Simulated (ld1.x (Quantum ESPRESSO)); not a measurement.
**Transferability test, ultrasoft potential for Ag (Z = 47)**

Ag, ultrasoft, made with ld1.x (Quantum ESPRESSO) 7.5 (LDA (PZ), scalar-relativistic). Core [Kr], reference 4d9.5 5s0 5p0 (charge +1.5). Waves: 5s (bound, empty): rcut 1.70, rcutus 2.10 bohr; 5s channel at 0.4 Ry: rcut 1.70, rcutus 2.10 bohr; 5p (bound, empty): rcut 1.75, rcutus 2.35 bohr; 5p channel at -0.35 Ry: rcut 1.75, rcutus 2.35 bohr; 4d (bound): rcut 1.70, rcutus 1.95 bohr; 4d channel at -0.95 Ry: rcut 1.70, rcutus 1.95 bohr; 4f channel at 0.15 Ry: rcut 1.95, rcutus 2.30 bohr; 4f channel at 2.55 Ry: rcut 1.95, rcutus 2.30 bohr. Local part: all-electron potential smoothed inside 1.50 bohr (lloc = -1). Core correction: a·sin(br)/r model core inside 1.75 bohr. Augmentation charge: built from norm-conserving waves at rcut, not smoothed further.

Energies are relative to the spin-unpolarised reference configuration 4d9.5 5s0 5p0; without spin polarisation the order of configurations can differ from experiment. Spin-polarised rows fill each open shell by Hund’s rule, majority spin first.

```json
{"valence configuration": "4d10 5s1 5p0", "charge": "0", "ΔE all-electron (eV)": "-17.639", "error AE − PS (meV)": "-5.1"}
{"valence configuration": "4d10 5s0 5p0", "charge": "+1", "ΔE all-electron (eV)": "-9.537", "error AE − PS (meV)": "-7.6"}
{"valence configuration": "4d9 5s0 5p0", "charge": "+2", "ΔE all-electron (eV)": "12.846", "error AE − PS (meV)": "-14"}
{"valence configuration": "4d9 5s2 5p0", "charge": "0", "ΔE all-electron (eV)": "-13.679", "error AE − PS (meV)": "-19"}
{"valence configuration": "4d7 5s0 5p0", "charge": "+4", "ΔE all-electron (eV)": "101.207", "error AE − PS (meV)": "-537"}
{"valence configuration": "4d8 5s0 5p0", "charge": "+3", "ΔE all-electron (eV)": "49.280", "error AE − PS (meV)": "-156"}
{"valence configuration": "4d9 5s1 5p0", "charge": "+1", "ΔE all-electron (eV)": "-4.261", "error AE − PS (meV)": "-13"}
{"valence configuration": "4d9.5 5s0 5p0 (spin-polarised)", "charge": "+1.5", "ΔE all-electron (eV)": "-0.038", "error AE − PS (meV)": "+18"}
{"valence configuration": "4d10 5s1 5p0 (spin-polarised)", "charge": "0", "ΔE all-electron (eV)": "-17.788", "error AE − PS (meV)": "-4.8"}
```

Levels in the configuration 4d10 5s1 5p0 (spin-polarised):

| level | all-electron (eV) | pseudo (eV) |
| --- | --- | --- |
| 4d up | -7.709 | -7.689 |
| 5s up | -4.970 | -4.970 |
| 4d down | -7.534 | -7.516 |

Note: ghost states, extra bound levels that the all-electron valence spectrum of the same l lacks: s at -89.5 eV, p at -24.2 eV. A true bound ghost makes a file unfit for plane-wave use.

The calculation behind this took 1.7 s (wall time) on one thread (processor not recorded).
